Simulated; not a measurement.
Program: an electronic-structure code.

Input file:

```yaml
accuracy: low
crystal:
  lattice:
    - [7.22, 0.0, 0.0]
    - [0.0, 5.105311, 0.0]
    - [0.0, 0.0, 16.828983]
  atoms:
    - { symbol: Cu, position: [0.25, 0.25, 0.0594213] }
    - { symbol: Cu, position: [0.75, 0.25, 0.0594213] }
    - { symbol: Cu, position: [0.25, 0.75, 0.0594213] }
    - { symbol: Cu, position: [0.75, 0.75, 0.0594213] }
    - { symbol: Cu, position: [0.02252176, -0.01482835, 0.13156925] }
    - { symbol: Cu, position: [0.4502751, -0.03990495, 0.15719383] }
    - { symbol: Cu, position: [0.01249874, 0.44128547, 0.12369945] }
    - { symbol: Cu, position: [0.48018063, 0.47651373, 0.113403] }
    - { symbol: Cu, position: [0.27832967, 0.26377253, 0.23704218] }
    - { symbol: Cu, position: [0.75049456, 0.21138275, 0.1999911] }
    - { symbol: Cu, position: [0.22603852, 0.73951521, 0.25044874] }
    - { symbol: Cu, position: [0.74432097, 0.70595682, 0.20518172] }
    - { symbol: Cu, position: [-0.03419158, 0.01976117, 0.29577831] }
    - { symbol: Cu, position: [0.59642132, 0.02935169, 0.31142595] }
    - { symbol: Cu, position: [-0.03039585, 0.48692848, 0.29230494] }
    - { symbol: Cu, position: [0.52913304, 0.50923675, 0.30717533] }
    - { symbol: "N", position: [0.77072412, 0.7417043, 0.32389305] }
basis:
  ecutwfc: 420.0
kpoints:
  mp_grid: { grid: [2, 3, 1] }
hamiltonian:
  xc: pbe
  pseudopotentials: { kind: paw, paw: { folder: soft_1 } }
scf:
  occupations: { method: fermi_dirac, width: 0.1 }
  lower_state_search: "off"
  max_iter: 69
md:
  timestep: 1
  n_steps: 25
  ensemble: nve
  temperature: 1800.0
  initial_velocities: maxwell_boltzmann
  seed: 646852
  friction: 0.01
  constraints: [{ sites: [0, 1, 2, 3] }]
```

Run as:

```bash
$ dft run input.yaml --threads 4 --pin off --max-ram 10240MiB --backend cpu --events-out ev --progress --plain --runs-dir out
```

Q: What does the program answer?

A: The input was rejected before any iteration.

```
Error: invalid value for `md.friction`: only applies to ensemble: nvt_langevin or npt_langevin — drop it or switch ensemble
```

Timing: the PBE dynamics run behind this (17 atoms in its input) lasted 0.03 s of wall time on 4 threads of Arm Neoverse V1. The host was shared, and the program was a development build.
